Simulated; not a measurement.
Reaction (substitution at a C–B bond): `CB(C)CN` + `C#CNC` → `C#CN(C)CN` + `CBC`

Calculated with an electronic-structure code (gas phase, PBE0-D4/def2-TZVP geometries, no zero-point term in ΔE). CCSD(T)/CBS adds triple-zeta CCSD(T) − MP2 to the extrapolated MP2 energy (def2 sets, frozen cores). DFT in def2-TZVPP. Each species was taken in one conformer, which may not be the lowest.

`CB(C)CN`:

```xyz
15

C    -0.348    1.440    0.634
B    -0.085    0.234   -0.329
C    -0.372    0.351   -1.866
C     0.453   -1.129    0.232
N     0.824   -1.155    1.637
H    -0.569    2.386    0.136
H    -1.214    1.198    1.267
H     0.486    1.578    1.330
H     0.328    1.081   -2.293
H    -1.367    0.771   -2.053
H    -0.271   -0.579   -2.431
H     1.332   -1.389   -0.377
H    -0.298   -1.891   -0.059
H     1.027   -2.094    1.953
H     0.074   -0.801    2.217
```

`C#CNC`:

Cartesian coordinates in Å:
```
C -1.479 1.631 0.079
C -0.931 0.563 0.172
N -0.290 -0.602 0.316
C 1.102 -0.673 -0.094
H -1.972 2.569 0.010
H -0.841 -1.410 0.069
H 1.505 -1.645 0.192
H 1.666 0.098 0.431
H 1.240 -0.531 -1.173
```

`C#CN(C)CN`:

```xyz
14

C     0.113    0.685   -2.341
C     0.193    0.181   -1.249
N     0.298   -0.349   -0.027
C     0.138   -1.789    0.064
C    -0.357    0.416    1.051
N     0.012    1.790    1.121
H     0.074    1.123   -3.309
H    -0.906   -2.105   -0.069
H     0.745   -2.270   -0.702
H     0.483   -2.123    1.045
H    -1.449    0.352    0.943
H    -0.083   -0.086    1.982
H    -0.277    2.284    0.286
H     1.016    1.890    1.207
```

`CBC`:

```xyz
10

C    -0.588    0.663    1.060
B     0.110   -0.487    0.276
C     0.525   -0.378   -1.221
H     0.201    1.120    1.678
H    -1.341    0.316    1.772
H    -1.004    1.460    0.439
H     0.341   -1.516    0.858
H     1.462   -0.888   -1.458
H     0.543    0.638   -1.623
H    -0.249   -0.927   -1.781
```

| level | ΔE (eV) |
| --- | --- |
| PBE-D4 | 0.38 |
| PBE0 | 0.40 |

Q: What does CCSD(T)/CBS give? (Estimate.)

A: The calculation gave: +0.37 eV. The listed levels differ from it by 0.01, 0.03 eV.

Largest T1 diagnostic among the species: 0.012.

CCSD(T)/CBS has its own doubt, a few kJ/mol and more with outer-core shells, so smaller differences from it don't rank the levels.

Wall times of runs on species here (9 to 15 atoms): PBE-D4/def2-TZVPP single point (4 runs), 2.1 to 3 s each; PBE0-D4/def2-TZVPP single point (4 runs), 2.1 to 3.3 s each; PBE0-D4/def2-TZVP relaxation (4 runs), 15 to 41 s each; PBE0-D4/def2-TZVP vibrational analysis (3 runs), 85 s to 3.2 min each; CCSD(T)/def2-TZVPP single point (4 runs), 27 s to 16 min each. They ran on 2 to 4 threads of Arm Neoverse V2 (where recorded). Some hosts were shared, and the program was a development build.
